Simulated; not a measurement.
Reactions of C3H7F (`CCCF`).

Program: an electronic-structure code. Geometries: PBE0-D4/def2-TZVP. ΔE: electronic, gas phase. CCSD(T)/CBS adds triple-zeta CCSD(T) − MP2 to the extrapolated MP2 energy (def2 sets, frozen cores). This one scheme is used for every species, atoms too. DFT in def2-TZVPP. Open shells (•) are unrestricted, without spin–orbit coupling. Spin–orbit coupling would lower the free atoms: a little for C, F. One conformer a species, not always the lowest.

| reaction | CCSD(T)/CBS(def2) (kcal/mol) |
| --- | --- |
| `CCCF` + `SS` → `FCSS` + `CC` | 0.9 |
| `CCCF` + H• → `[CH2]CCF`• + H₂ | 0.0 |
| `CCCF` + `CCCCCO` → `CCCCCCCCO` + H–F | ? |
| `CCCF` + `[SiH3][Al]1[CH2][SiH2]1` → `C[SiH2][Al]1[CH2][SiH2]1` + `CCF` | -8.8 |
| `CCCF` → `C[CH]CF`• + H• | 108.1 |
| `CCCF` + `CCO` → `CCCOCC` + H–F | ? |
| `CCCF` + `CC(C)(C)N` → `CCNC(C)(C)C` + `CF` | 12.6 |
| `CCCF` → 3 C• + F• + 7 H• | 1015.2 |
| `CCCF` + `[SiH3]`• → `C[CH]CF`• + SiH₄ | ? |

**Question.** Fill in the missing values. (An estimate is asked.)

**Answer.** The calculation gave: `CCCF` + `CCCCCO` → `CCCCCCCCO` + H–F: -7.9 kcal/mol; `CCCF` + `CCO` → `CCCOCC` + H–F: -2.5 kcal/mol; `CCCF` + `[SiH3]`• → `C[CH]CF`• + SiH₄: +10.9 kcal/mol.

Largest T1 diagnostic: 0.015, for `[SiH3]`•.

Wall times of runs on species here: PBE0-D4/def2-TZVP vibrational analysis (15 runs), 0.15 s to 5.1 min each. They ran on 2 to 4 threads of various AMD EPYC, Arm Neoverse and Intel Xeon processors (where recorded). Some shared hosts; development build.
